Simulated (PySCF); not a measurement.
# Two-component Hartree-Fock for Pa⁸⁸⁺ (protactinium, charge +88)

Start: [He] 2s1; 2s1/2 filled at m_j = +1/2. Calculated with PySCF 2.14 in an uncontracted even-tempered set (16 s from 90 bohr⁻², ratio 2.4; 13 p from 120 bohr⁻², ratio 2.4; 5 d from 360 bohr⁻², ratio 2.6; 4 f from 540 bohr⁻², ratio 2.6): generalised Hartree-Fock with the X2C-1e Hamiltonian and a Gaussian nucleus; one run each with spin-orbit coupling (SO) switched off, then screened by Boettger's factors.

| spinor shell | electrons | ε, spin-free (eV) | ε, screened SO (eV) | weight of nominal j (screened SO) | rms radius, screened SO (bohr) |
| --- | --- | --- | --- | --- | --- |
| 1s1/2 | 2 | -126074.6 | -126074.6 | 1.000 | 0.0154 |
| 2s1/2 | 1 | -32027.4 | -32027.4 | 1.000 | 0.0603 |

```tsv
quantity	spin-free	screened SO
E (hartree)	-10564.92719	-10564.92719
M_J	1/2	1/2
⟨J²⟩	0.750	0.750
⟨L²⟩	0.000	0.000
⟨S²⟩	0.750	0.750
```

Each row is a mean over spinors that exchange with the open shell spreads, by up to 109.50 eV (1s1/2).

Breit and QED terms are absent; they matter most for the inner s and p1/2 levels.

Densities and radii are taken from the X2C orbitals without a picture-change correction, which distorts them close to the nucleus.

Without spin-orbit coupling the j labels of p, d and f shells carry no meaning; the spin-free column gives the mean over the occupied spinors of each nl shell.
